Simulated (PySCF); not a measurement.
Computed properties of 4,4-difluoro-1,3-dioxolane (C3H4F2O2), SMILES O1COC(F)(C1)F

4,4-difluoro-1,3-dioxolane (C₃H₄F₂O₂), SMILES FC1(F)COCO1. Geometry: PBE0-D3(BJ)/def2-SVP. One conformer was computed; it need not be the lowest. All values are computed for the isolated molecule unless a solvent is named; none is compared with measurement here.

**Structure.** All 27 harmonic modes at PBE0-D3(BJ)/def2-SVP (PySCF) are real, so it is a minimum. With heavy atoms numbered as in [F:1][C:2]1([F:3])[CH2:4][O:5][CH2:6][O:7]1, the shortest bond between them is F1–C2 at 1.343 Å and the longest C2–C4 at 1.532 Å.

**Vibrations.** The strongest infrared lines (harmonic, unscaled, degenerate partners summed) lie at 1257 cm⁻¹ (299 km/mol, C 37 %, H 35 %, O 27 %), 1228 cm⁻¹ (206 km/mol, C 49 %, H 35 %, F 10 %), 1309 cm⁻¹ (159 km/mol, C 50 %, H 39 %, F 8 %). The softest mode is at 81 cm⁻¹ and the zero-point energy is 49.2 kcal/mol.

**Electronic structure.** CAM-B3LYP/def2-TZVP (PySCF) places the frontier levels at -9.94 and 2.08 eV, a gap of 12.02 eV, and gives a dipole moment of 2.21 D and a mean polarisability of 41.3 bohr³. PBE/def2-TZVP (PySCF) at the same geometry gives -6.79 and 0.47 eV, so its gap is 4.76 eV narrower. An orbital gap is neither the optical nor the fundamental gap.

**Excitations.** TDDFT-PBE0/def2-SVPD (PySCF) has S1 at 7.85 eV (158 nm, f = 0.024, weak); the most intense of the 10 singlets computed lies at 8.90 eV (f = 0.05). T1 (TDA) is at 7.60 eV. TDDFT-PBE/def2-SVPD (PySCF) puts S1 at 6.89 eV. No vertical singlet excitation falls in the visible range (under 3.1 eV).

**NMR.** GIAO shifts at HF/pcSseg-1 (PySCF) (non-relativistic, atoms alike by connectivity averaged): ¹³C from 67.9 to 117.1 ppm against TMS; ¹H from 4.1 to 5.2 ppm against TMS; ¹⁹F at -70.5 ppm against CFCl3.

**Solvation.** SMD-M06-2X/def2-SVP (PySCF) gives -4.0 kcal/mol in water, -4.8 kcal/mol in dichloromethane, -3.1 kcal/mol in toluene (1 M in both phases, gas-phase geometry); of these solvents dichloromethane holds the molecule best.
